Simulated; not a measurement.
# Nudged elastic band run: C2H2ClSi, charge +1

input.yaml

```yaml
crystal:
  periodic: [false, false, false]
  atoms:
    - { symbol: Si, position_ang: [-1.053996, 0.992262, -1.20578] }
    - { symbol: C, position_ang: [-0.008831, 0.207715, -0.094618] }
    - { symbol: C, position_ang: [0.47953, -0.760747, 0.682807] }
    - { symbol: Cl, position_ang: [-0.154149, -2.296934, 0.872012] }
    - { symbol: H, position_ang: [-0.655191, 2.39755, -1.518688] }
    - { symbol: H, position_ang: [1.392637, -0.539846, 1.264257] }
total_charge: 1
basis:
  gaussian: { orbitals: def2-SVP }
hamiltonian:
  xc: pbe0
neb:
  order_check: false
  images: 7
  f_tol: 0.05
  max_iterations: 60
  final_atoms:
    - { symbol: Si, position_ang: [-1.33584487, 0.39288652, -1.15659737] }
    - { symbol: C, position_ang: [0.4327682, 0.43725533, 0.13269104] }
    - { symbol: C, position_ang: [-0.37617299, -0.64003383, -0.0023903] }
    - { symbol: Cl, position_ang: [-0.27343965, -2.14017187, 0.71653785] }
    - { symbol: H, position_ang: [0.21596496, 1.38974936, -0.4389167] }
    - { symbol: H, position_ang: [1.33672435, 0.56031449, 0.74866547] }
  initial_path:
    images:
      - { positions_ang: [[-1.053996, 0.992262, -1.20578], [-0.008831, 0.207715, -0.094618], [0.47953, -0.760747, 0.682807], [-0.154149, -2.296934, 0.872012], [-0.655191, 2.39755, -1.518688], [1.392637, -0.539846, 1.264257]] }
      - { positions_ang: [[-0.92780352, 1.03183352, -1.12736767], [0.08499403, 0.19773865, -0.01876177], [0.47388039, -0.83132119, 0.70757362], [-0.25791437, -2.31280931, 0.80055759], [-0.76633924, 2.34168355, -1.57941352], [1.39318271, -0.42712522, 1.21740176]] }
      - { positions_ang: [[-0.80161103, 1.07140504, -1.04895534], [0.17881906, 0.18776229, 0.05709445], [0.46823078, -0.90189538, 0.73234024], [-0.36167973, -2.32868463, 0.72910318], [-0.87748749, 2.28581711, -1.64013904], [1.39372842, -0.31440443, 1.17054652]] }
      - { positions_ang: [[-0.67541855, 1.11097656, -0.97054301], [0.27264409, 0.17778594, 0.13295068], [0.46258117, -0.97246957, 0.75710685], [-0.4654451, -2.34455994, 0.65764877], [-0.98863573, 2.22995066, -1.70086457], [1.39427412, -0.20168365, 1.12369128]] }
      - { positions_ang: [[-0.54922606, 1.15054808, -0.89213068], [0.36646912, 0.16780959, 0.2088069], [0.45693156, -1.04304376, 0.78187347], [-0.56921047, -2.36043525, 0.58619436], [-1.09978398, 2.17408421, -1.76159009], [1.39481983, -0.08896286, 1.07683604]] }
      - { positions_ang: [[-0.74588076, 0.96113269, -0.95824735], [0.38304389, 0.23517102, 0.18977794], [0.24865542, -0.94229128, 0.58580753], [-0.49526776, -2.30536941, 0.61878023], [-0.77084674, 1.9780005, -1.43092174], [1.38029596, 0.07335648, 0.9947934]] }
      - { positions_ang: [[-0.94253546, 0.7717173, -1.02436403], [0.39961866, 0.30253246, 0.17074897], [0.04037928, -0.8415388, 0.38974158], [-0.42132506, -2.25030356, 0.65136611], [-0.44190951, 1.78191678, -1.10025339], [1.36577209, 0.23567581, 0.91275075]] }
      - { positions_ang: [[-1.13919016, 0.58230191, -1.0904807], [0.41619343, 0.36989389, 0.15172001], [-0.16789686, -0.74078631, 0.19367564], [-0.34738235, -2.19523772, 0.68395198], [-0.11297228, 1.58583307, -0.76958504], [1.35124822, 0.39799515, 0.83070811]] }
      - { positions_ang: [[-1.33584487, 0.39288652, -1.15659737], [0.4327682, 0.43725533, 0.13269104], [-0.37617299, -0.64003383, -0.0023903], [-0.27343965, -2.14017187, 0.71653785], [0.21596496, 1.38974936, -0.4389167], [1.33672435, 0.56031449, 0.74866547]] }
```

Run as:

```bash
$ dft run input.yaml --threads 1 --pin off --max-ram 2048MiB --backend cpu --events-out ev --progress --plain --runs-dir out
```

Output, in part (warnings, iteration lines, the closing report on the highest movable image, with atoms numbered from 0):

```
NEB end point (image 0): max|allowed force component| = 8.983e-3 eV/Å (the criterion of neb.relax_end_points is 1.000e-2)
NEB end point (image 8): max|allowed force component| = 1.831e-2 eV/Å (the criterion of neb.relax_end_points is 1.000e-2)
NEB iter   1: max|band force component| = 1.551e1 eV/Å  barrier→ = 4.8519 eV  barrier← = 6.3860 eV  Δτ_max = 0.2000 Å  (261 SCF iters)
NEB iter   2: max|band force component| = 6.785e0 eV/Å  barrier→ = 2.8442 eV  barrier← = 4.3782 eV  Δτ_max = 0.2000 Å  (230 SCF iters)
NEB iter   3: max|band force component| = 2.933e0 eV/Å  barrier→ = 2.5538 eV  barrier← = 4.0878 eV  Δτ_max = 0.2000 Å  (229 SCF iters)
NEB iter   4: max|band force component| = 2.655e0 eV/Å  barrier→ = 2.3307 eV  barrier← = 3.8648 eV  Δτ_max = 0.2000 Å  (232 SCF iters)
NEB iter   5: max|band force component| = 2.652e0 eV/Å  barrier→ = 1.4992 eV  barrier← = 3.0333 eV  Δτ_max = 0.1020 Å  (235 SCF iters)
NEB iter   6: max|band force component| = 2.035e0 eV/Å  barrier→ = 1.3653 eV  barrier← = 2.8994 eV  Δτ_max = 0.1998 Å  (227 SCF iters)
NEB iter   7: max|band force component| = 2.076e0 eV/Å  barrier→ = 0.9806 eV  barrier← = 2.5146 eV  Δτ_max = 0.1064 Å  (231 SCF iters)
NEB iter   8: max|band force component| = 9.471e-1 eV/Å  barrier→ = 0.7281 eV  barrier← = 2.2621 eV  Δτ_max = 0.2000 Å  (220 SCF iters)
NEB iter   9: max|band force component| = 1.763e0 eV/Å  barrier→ = 0.5368 eV  barrier← = 2.0708 eV  Δτ_max = 0.1016 Å  (224 SCF iters)
NEB iter  10: max|band force component| = 5.840e-1 eV/Å  barrier→ = 0.4950 eV  barrier← = 2.0290 eV  Δτ_max = 0.1994 Å  (217 SCF iters)
NEB iter  11: max|band force component| = 1.261e0 eV/Å  barrier→ = 0.6320 eV  barrier← = 2.1661 eV  Δτ_max = 0.0996 Å  (240 SCF iters)
NEB iter  12: max|band force component| = 5.110e-1 eV/Å  barrier→ = 0.5641 eV  barrier← = 2.0981 eV  Δτ_max = 0.0998 Å  (216 SCF iters)
NEB iter  13: max|band force component| = 6.342e-1 eV/Å  barrier→ = 0.5778 eV  barrier← = 2.1118 eV  Δτ_max = 0.0507 Å  (224 SCF iters)
NEB iter  14: max|band force component| = 7.871e-1 eV/Å  barrier→ = 0.5484 eV  barrier← = 2.0824 eV  Δτ_max = 0.0253 Å  (216 SCF iters)
NEB iter  15: max|band force component| = 5.821e-1 eV/Å  barrier→ = 0.5592 eV  barrier← = 2.0933 eV  CI = image 3  Δτ_max = 0.0501 Å  (210 SCF iters)
NEB iter  16: max|band force component| = 5.991e-1 eV/Å  barrier→ = 0.6106 eV  barrier← = 2.1447 eV  CI = image 3  Δτ_max = 0.0895 Å  (218 SCF iters)
NEB iter  17: max|band force component| = 3.131e-1 eV/Å  barrier→ = 0.6833 eV  barrier← = 2.2174 eV  CI = image 3  Δτ_max = 0.0422 Å  (224 SCF iters)
NEB iter  18: max|band force component| = 3.688e-1 eV/Å  barrier→ = 0.7132 eV  barrier← = 2.2473 eV  CI = image 3  Δτ_max = 0.0214 Å  (224 SCF iters)
NEB iter  19: max|band force component| = 4.340e-1 eV/Å  barrier→ = 0.7179 eV  barrier← = 2.2519 eV  CI = image 3  Δτ_max = 0.0106 Å  (215 SCF iters)
NEB iter  20: max|band force component| = 2.360e-1 eV/Å  barrier→ = 0.7167 eV  barrier← = 2.2507 eV  CI = image 3  Δτ_max = 0.0206 Å  (219 SCF iters)
NEB iter  21: max|band force component| = 1.524e-1 eV/Å  barrier→ = 0.7163 eV  barrier← = 2.2504 eV  CI = image 3  Δτ_max = 0.0164 Å  (199 SCF iters)
NEB iter  22: max|band force component| = 6.020e-2 eV/Å  barrier→ = 0.7180 eV  barrier← = 2.2520 eV  CI = image 3  Δτ_max = 0.0211 Å  (211 SCF iters)
NEB iter  23: max|band force component| = 1.693e-1 eV/Å  barrier→ = 0.7180 eV  barrier← = 2.2521 eV  CI = image 3  Δτ_max = 0.0106 Å  (192 SCF iters)
NEB iter  24: max|band force component| = 1.120e-1 eV/Å  barrier→ = 0.7179 eV  barrier← = 2.2520 eV  CI = image 3  Δτ_max = 0.0106 Å  (176 SCF iters)
NEB iter  25: max|band force component| = 2.071e-1 eV/Å  barrier→ = 0.7179 eV  barrier← = 2.2519 eV  CI = image 3  Δτ_max = 0.0053 Å  (181 SCF iters)
NEB iter  26: max|band force component| = 9.285e-2 eV/Å  barrier→ = 0.7179 eV  barrier← = 2.2519 eV  CI = image 3  Δτ_max = 0.0078 Å  (165 SCF iters)
NEB iter  27: max|band force component| = 3.554e-2 eV/Å  barrier→ = 0.7179 eV  barrier← = 2.2519 eV  CI = image 3  Δτ_max = 0.0000 Å  (362 SCF iters)
Total energy: -22476.23618206 eV, -825.9864447508 hartree
Atom 0 at    -1.068101     1.237626    -1.322229 Å, force    -0.000188     0.000099    -0.000232 eV/Å
Atom 1 at    -0.271307    -0.053456    -0.177798 Å, force     0.004815     0.000349     0.003494 eV/Å
Atom 2 at     0.112615    -1.029793     0.526117 Å, force    -0.003489    -0.004654    -0.000497 eV/Å
Atom 3 at     0.394143    -2.404223     1.325572 Å, force    -0.000276     0.002432    -0.001334 eV/Å
Atom 4 at     0.012220     2.240501    -0.954395 Å, force    -0.000792    -0.000362    -0.000452 eV/Å
Atom 5 at     0.820430     0.009344     0.602723 Å, force    -0.000069     0.002136    -0.000979 eV/Å
Dipole moment:     0.127430     0.445305    -0.097255 e Å
```

The forces met the threshold. The order of the stationary point at the top wasn't checked. The orbitals stay closed-shell, which can raise the energy where a bond breaks towards radicals; this wasn't checked here. Limits of this set-up: the dipole of an ion depends on the origin.

Final band (atoms are numbered from 1 in the order of the input):

| image | path coordinate (Å) | energy (eV) | Si1–H5 (Å) | C3–H6 (Å) | Si1–C3 (Å) |
| --- | --- | --- | --- | --- | --- |
| 0 | 0.00 | 0.00 | 1.49 | 1.10 | 3.00 |
| 1 | 0.66 | 0.06 | 1.51 | 1.11 | 3.06 |
| 2 | 1.32 | 0.21 | 1.53 | 1.11 | 3.09 |
| 3 | 1.98 | 0.72 | 1.52 | 1.26 | 3.15 |
| 4 | 2.72 | 0.24 | 1.52 | 1.91 | 3.11 |
| 5 | 3.46 | 0.12 | 1.52 | 2.14 | 2.93 |
| 6 | 4.20 | 0.09 | 1.53 | 2.24 | 2.45 |
| 7 | 4.94 | -0.49 | 1.56 | 2.31 | 1.92 |
| 8 | 5.68 | -1.53 | 1.98 | 2.22 | 1.82 |

Run time: 4.6 min on 1 thread of Intel(R) Xeon(R) 6975P-C (Granite Rapids) (shared host), peak memory 0.16 GiB.
